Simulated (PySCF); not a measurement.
Species: Cu(CNMe)(OH), C₂H₄CuNO (singlet state).
Geometry (PBE0-D3(BJ)/def2-SVP, Å), atoms numbered from 1 in this order:
```xyz
9
C2H4CuNO angstrom
Cu     0.0012    0.0334   -2.1673
C     -0.0213    0.0906   -0.3650
N     -0.0275    0.1043    0.8031
C     -0.0382    0.1181    2.2076
H     -0.5750    1.0067    2.5707
H      0.9915    0.1414    2.5935
H     -0.5423   -0.7819    2.5898
O      0.0016    0.0188   -3.9445
H      0.3427   -0.8010   -4.3136
```

Theory: delta-SCF UKS SCAN, pcX-2 on the ionised atom (unc-x2c-TZVPall on a metal), pcseg-1 elsewhere, spin-free X2C in PySCF 2.14.0. These are vertical core ionisation energies against the vacuum level, from separate self-consistent calculations with and without the core hole.

Some binding energies are withheld.

| atom(s) | bonded to | level | binding energy (eV) |
| --- | --- | --- | --- |
| C4 | N and 3 H | C 1s | ? |
| N3 | 2 C | N 1s | 406.48 |
| O8 | H and Cu | O 1s | ? |
| Cu1 | O and C | Cu 2p3/2 | 938.20 |

Problem. Fill in C 1s for C4.

Solution. 293.64 eV (carbon bonded to N and 3 H).

Problem. Fill in O 1s for O8.

Solution. 535.62 eV (oxygen bonded to Cu and H).

Problem. What is the longest wavelength that can ionise O 1s of O8 vertically?

Solution. λ = hc/E = 12398.42 eV Å / 535.62 eV = 23.148 Å.

The list is incomplete; no value stands for C 1s of C2 (hole states with ⟨S²⟩ of 1 or more are left out). The unrestricted hole states depart most from a pure doublet (⟨S²⟩ = 0.75; over 0.85 named) for N 1s of N3 (0.91), which makes this value less certain. 2p3/2 and 2p1/2 are the ΔSCF energy of one spin-free 2p hole plus the eigenvalues of a spin–orbit and ligand-field matrix of the shell. 2p1/2 minus 2p3/2 (ligand field included): Cu 20.65 eV. Satellites of the metal's 2p lines aren't described. Geometry: PBE0-D3(BJ)/def2-SVP; no solvent, vibrations or thermal averaging. Metal 2p energies of this one-determinant scheme are less reliable than its 1s energies.

Time and hardware: the PySCF run behind this (9 atoms in its input) took 33 s on one thread of Arm Neoverse V1, with a peak memory of 0.57 GiB. The host was shared, so the time is rough.
